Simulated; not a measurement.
The numbers below are computed, except where a source is named.
Q: These are the eigenvalues of the occupied orbitals of an atom or ion with whole-number occupations (eV). Level of theory: non-relativistic Kohn-Sham, LB94 model potential, spin-polarised, spherical densities, point nucleus (a radial shooting solver on a logarithmic mesh with Libxc functionals).

1s down: -93431.21
1s up: -93431.17
2s up: -20666.88
2s down: -20665.58
2p up: -20217.09
2p down: -20211.09
3s up: -8545.232
3s down: -8527.759
3p up: -8369.071
3p down: -8354.148

Which element is it, and in what charge state? The configuration may be excited. Open shells, if any, are filled with parallel spins first.

A: Z = 86, radon, charge +70: Rn70+ in [Ne] 3s2 3p4. The list shows which subshells hold electrons but not how many an open one holds; the 1s level, -3433.5 hartree, gives Z - s = 82.9 by -(Z - s)^2/2, which with screening narrows Z to a few neighbours, and the depths of the outer levels then fix element, charge and occupations together.

Timing: the run behind this needed 0.12 s (wall time) on one thread (processor not recorded).
